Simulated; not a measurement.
Rg II, 110 electrons, occupied as [Rn] 5f14 6d10 (not the ground configuration). Method: scalar-relativistic Kohn-Sham, SCAN, spin-unpolarised, spherical densities, finite nucleus; meta-GGA in the generalised Kohn-Sham scheme; Fermi nuclear charge, rms radius 6.05 fm (estimated from 0.836 A^(1/3) + 0.57 fm); computed with a radial shooting solver on a logarithmic mesh with Libxc functionals.

Radial electron density D(r) = 4 pi r^2 rho(r):

r (bohr)   D(r) (e/bohr)
0.0005249          32.80
0.0007171          46.01
0.0009797          63.19
0.001328           83.98
0.001814           108.9
0.002478           135.2
0.003385           158.6
0.004588           172.7
0.006268           172.9
0.008563           159.6
0.01161            146.7
0.01586            156.1
0.02166            196.1
0.02936            230.7
0.0401             215.0
0.05479            183.4
0.07485            212.1
0.1014             225.2
0.1386             165.1
0.1893             170.9
0.2566             159.4
0.3505             81.92
0.4789             74.16
0.649              59.11
0.8867             31.90
1.211              19.07
1.655              9.770
2.243              3.853
3.064             0.9861
4.186             0.1356
5.673           0.008388
7.75           0.0001503

D(r) has 5 maxima, at r = 0.00538, 0.0315, 0.0914, 0.217, 0.498 bohr, and minima at 0.0125, 0.0561, 0.156, 0.411 bohr, inside which lie 1.78, 10.53, 30.22, 62.73 electrons.

The run behind this took 0.22 s (wall time) on one thread (processor not recorded).
